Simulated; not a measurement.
The numbers below are computed, except where a source is named.
All-electron atom: Zr XXII in [Ar] 3d1 (the NIST ground configuration).

Level of theory: Dirac Kohn-Sham, BLYP, spin-unpolarised, spherical densities, finite nucleus; open shells are shared between the two j in proportion to 2j + 1; Fermi nuclear charge, rms radius 4.2694 fm (a radial shooting solver on a logarithmic mesh with Libxc functionals).

Energy parts (eV):
| part | energy |
|---|---|
| total | -90939.443 |
| kinetic | 94245.983 |
| electron-nucleus | -203164.059 |
| Hartree | 20357.258 |
| exchange-correlation | -2378.625 |

Orbitals (lengths in bohr, moments of r in powers of bohr; <r^-3> diverges for s and p1/2):
\begin{tabular}{lrrrr}
orbital & occ. & eigenvalue (eV) & <1/r> & <r^-3> \\ \hline
1s1/2 & 2 & -18654.67 & 41.25 & - \\
2s1/2 & 2 & -3296.519 & 9.402 & - \\
2p1/2 & 2 & -3092.661 & 9.360 & - \\
2p3/2 & 4 & -3005.933 & 8.959 & 2056 \\
3s1/2 & 2 & -1099.017 & 3.544 & - \\
3p1/2 & 2 & -1026.065 & 3.475 & - \\
3p3/2 & 4 & -1007.889 & 3.379 & 436.6 \\
3d3/2 & 0.4 & -892.0399 & 3.247 & 68.28 \\
3d5/2 & 0.6 & -888.1800 & 3.223 & 65.58 \\
4s1/2 & 0 & -535.7669 & 1.731 & - \\
4p1/2 & 0 & -506.8520 & 1.691 & - \\
4p3/2 & 0 & -501.0384 & 1.658 & 140.3 \\
4d3/2 & 0 & -456.5606 & 1.587 & 21.96 \\
4d5/2 & 0 & -455.3099 & 1.578 & 21.05 \\
4f5/2 & 0 & -413.5609 & 1.477 & 5.250 \\
4f7/2 & 0 & -413.2186 & 1.475 & 5.209 \\
\end{tabular}

The highest occupied level is 3d5/2 at -888.18 eV. The density falls to 0.001 e/bohr^3 at r = 1.16 bohr. The electron density at the nucleus is 7.497e+04 e/bohr^3. Summed over all electrons, <r^2> = 1.910 bohr^2, which gives a Langevin (diamagnetic) susceptibility term of -1.51 x 10^-6 cm^3/mol. For comparison, the ionisation energy in NIST's Atomic Spectra Database is 922 eV (theoretical). In exact Kohn-Sham theory the highest level is minus the ionisation energy, but local and semilocal functionals leave it too shallow, through self-interaction and a potential that decays too fast; potentials with the right tail come closer.

Beside tabulated values, note that spin-unpolarised runs miss the spin-polarisation part of the exchange energy of open shells.

Run time: the calculation behind this took 0.12 s (wall time) on one thread (processor not recorded).
